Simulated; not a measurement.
Reactions of `CCCCC=O`.

Computed with an electronic-structure code on PBE0-D4/def2-TZVP structures; ΔE is electronic, products minus reactants. CBS: MP2 limit from def2 TZ/QZ plus the TZ coupled-cluster correction, frozen cores. This one scheme is used for every species. DFT in def2-TZVPP. For Br, Ge, Se outer-core shells are correlated without core-valence functions, which leaves a few kJ/mol of doubt a bond. Scalar relativity is left out up to krypton. One conformer a species, not always the lowest.

```
                                             reaction  ωB97M-V (kJ/mol)  B2PLYP (kJ/mol)  ωB97X-V (kJ/mol)  PBE-D4 (kJ/mol)  CCSD(T)/CBS(def2) (kJ/mol)
 `CCCCC=O` + `[GeH3][SeH]` → `O=C[Se][GeH3]` + `CCCC`               -14              -24               -12              -33                         -18
                `CCCCC=O` + `OCO` → `O=CCOCO` + `CCC`                40               37                38               39                          45
                 `CCCCC=O` + CH₃SH → `CCCCSC` + `C=O`                36               36                37               35                          32
                    `CCCCC=O` + NH₃ → `NCCC=O` + `CC`                37               31                35               35                          40
                `CCCCC=O` + `C=S` → `CCC=S` + `CCC=O`               -24              -30               -25              -31                         -24
                   `CCCCC=O` + HBr → `CCCCBr` + `C=O`                44               39                44               43                          39
`CCCCC=O` + `C1N[SiH2]O1` → `O=CN1CO[SiH2]1` + `CCCC`               -62              -70               -64              -72                         -60
                    `CCCCC=O` + H₂O → `O=CCO` + `CCC`                37               32                35               32                          46
                `CCCCC=O` + `OCS` → `COCS` + `CCCC=O`                24               20                22               19                          27
              `CCCCC=O` + `CPC` → `CP(C)C` + `CCCC=O`               -29              -28               -27              -29                         -29
```

Largest T1 diagnostic: 0.016, for `C=S`.

Wall times of runs on species here (2 to 18 atoms): PBE-D4/def2-TZVPP single point (27 runs), 0.25 to 15 s each on 2 to 4 threads, plus one NVIDIA H100 GPU for 3 of the runs; B97M-V/def2-TZVPP single point (20 runs), 0.55 to 11 s each on 2 to 4 threads, plus one NVIDIA H100 GPU for 2 of the runs; CCSD(T)/def2-TZVPP single point (27 runs), 0.3 s to 5.6 min each on 2 to 4 threads, plus one NVIDIA H100 GPU for 5 of the runs; PBE0-D4/def2-TZVP vibrational analysis (19 runs), 0.8 s to 3.1 min each on 2 to 4 threads, plus one NVIDIA H100 GPU for one of the runs. They ran on various AMD EPYC, Arm Neoverse and Intel Xeon processors (where recorded). Some hosts and some GPUs were shared, and the program was a development build.
